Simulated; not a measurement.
A set of 12 reactions (group exchange), with CCSD(T)/CBS values in kJ/mol:

```json
{"reaction": "`C#C[SiH](F)Cl` + SiH₄ → `C#C[SiH]([SiH3])Cl` + H–F", "ΔE": "140.9"}
{"reaction": "`[SiH3]C[SeH]` + `C1CO1` → `[SeH]C1CO1` + `C[SiH3]`", "ΔE": "-3.8"}
{"reaction": "`C#CC(C)C` + `[Cl][GeH2][Cl]` → `[CH3][GeH]([Cl])[Cl]` + `C#CCC`", "ΔE": "-45.0"}
{"reaction": "`[SiH3]CI` + `C=CSC` → `C=C([SiH3])SC` + `CI`", "ΔE": "-3.6"}
{"reaction": "`B/C(C)=C/F` + `C=NC` → `BCN=C` + `C/C=C\\F`", "ΔE": "38.0"}
{"reaction": "`N[Si](O)(S)[SeH]` + `[SiH3]C=S` → `S=C[SiH2][SeH]` + `N[SiH](O)S`", "ΔE": "6.9"}
{"reaction": "`[NH2][GeH]([OH])[CH2]Cl` + `O[SiH2]S` → `O[SiH](S)CCl` + `[NH2][GeH2][OH]`", "ΔE": "-1.0"}
{"reaction": "`[SiH3][Se][GeH3]` + `C=C` → `C=C[Se][GeH3]` + SiH₄", "ΔE": "104.9"}
{"reaction": "`[AlH2][N]([SiH3])[SiH3]` + `[CH3][AlH][S][SiH3]` → `[SiH3][CH2][AlH][S][SiH3]` + `[AlH2][NH][SiH3]`", "ΔE": "43.1"}
{"reaction": "`[CH3][AlH][CH2]Br` + `N/C=C/[SiH3]` → `[CH3][AlH][SiH3]` + `N/C=C/CBr`", "ΔE": "33.0"}
{"reaction": "`F[SiH](F)[SeH]` + `N[SiH2]F` → `N[SiH](F)[SeH]` + `F[SiH2]F`", "ΔE": "-0.8"}
{"reaction": "`[SiH3][GeH2][SiH2][SiH2][GeH3]` + `C#C` → `C#[C][GeH2][SiH3]` + `[SiH3][SiH2][GeH3]`", "ΔE": "16.3"}
```

Gas-phase electronic energies from the program, PBE0-D4/def2-TZVP geometries. CBS: MP2 limit from def2 TZ/QZ plus the TZ coupled-cluster correction, frozen cores. This one scheme is used for every species. Double bonds are as drawn, so ΔE can hold a change between cis and trans. Functionals use def2-TZVPP. B3LYP here is the variant with VWN-RPA as its local correlation; programs differ in this. def2 core potentials past Kr. For Br, Ge, I, Se outer-core shells are correlated without core-valence functions, which leaves a few kJ/mol of doubt a bond. Scalar relativity is left out up to krypton. Each species was taken in one conformer, which may not be the lowest.

(1) Give the mean, mean absolute and largest difference (level minus CCSD(T)/CBS, kJ/mol) for: PBE0-D4, B3LYP-D4, ωB97X-V, ωB97M-V, B2PLYP, r2SCAN, PBE0, B3LYP, MP2/def2-TZVPP, SCS-MP2/def2-TZVPP, CCSD/def2-TZVPP, CCSD(T)/def2-TZVPP, SCS-MP2/def2-QZVPP, HF/CBS(def2). (Best estimate.)

The largest T1 diagnostic in the set is 0.015, for `[SiH3]C=S` (customary mark 0.02).

CCSD(T)/CBS is a level of theory with its own doubt, and the functionals carry their triple-zeta basis error, so these figures describe this set and don't rank the functionals.

Answers

(1) The calculation gave: 
```json
{"level": "PBE0-D4", "mean": "-2.8", "mean absolute": "4.6", "largest": "-15.2"}
{"level": "B3LYP-D4", "mean": "-1.4", "mean absolute": "2.7", "largest": "-7.1"}
{"level": "ωB97X-V", "mean": "-0.9", "mean absolute": "2.3", "largest": "-4.2"}
{"level": "ωB97M-V", "mean": "0.6", "mean absolute": "2.7", "largest": "9.0"}
{"level": "B2PLYP", "mean": "-0.9", "mean absolute": "3.8", "largest": "12.0"}
{"level": "r2SCAN", "mean": "-1.5", "mean absolute": "3.2", "largest": "-7.9"}
{"level": "PBE0", "mean": "-3.1", "mean absolute": "3.9", "largest": "-15.1"}
{"level": "B3LYP", "mean": "-2.0", "mean absolute": "5.1", "largest": "-14.0"}
{"level": "MP2/def2-TZVPP", "mean": "-0.1", "mean absolute": "3.3", "largest": "-7.5"}
{"level": "SCS-MP2/def2-TZVPP", "mean": "-0.1", "mean absolute": "4.3", "largest": "-14.5"}
{"level": "CCSD/def2-TZVPP", "mean": "-0.7", "mean absolute": "2.6", "largest": "-8.6"}
{"level": "CCSD(T)/def2-TZVPP", "mean": "-1.0", "mean absolute": "2.2", "largest": "-7.0"}
{"level": "SCS-MP2/def2-QZVPP", "mean": "0.5", "mean absolute": "3.6", "largest": "-11.9"}
{"level": "HF/CBS(def2)", "mean": "1.6", "mean absolute": "8.3", "largest": "35.0"}
```

Wall-clock times of runs on species here (2 to 17 atoms): PBE0-D4/def2-TZVPP single point (47 runs), 0.15 to 7.5 s each on 2 to 4 threads, plus one NVIDIA H100 GPU for one of the runs; B97M-V/def2-TZVPP single point (39 runs), 0.45 to 18 s each on 2 to 4 threads, plus one NVIDIA H100 GPU for one of the runs; CCSD(T)/def2-QZVPP single point (6 runs), 0.75 to 63 s each on 2 to 4 threads, plus one NVIDIA H100 GPU for one of the runs; wB97M-V/def2-TZVPP single point (47 runs), 0.55 to 24 s each on 2 to 4 threads, plus one NVIDIA H100 GPU for one of the runs; MP2/def2-QZVPP single point (40 runs), 5.5 to 48 s each on 2 to 4 threads, plus one NVIDIA H100 GPU for 2 of the runs; PBE0-D4/def2-TZVP vibrational analysis (38 runs), 1.2 s to 5.4 min each on 2 to 4 threads. They ran on various AMD EPYC, Arm Neoverse and Intel Xeon processors (where recorded). Some hosts and some GPUs were shared with other jobs. The program was a development build.
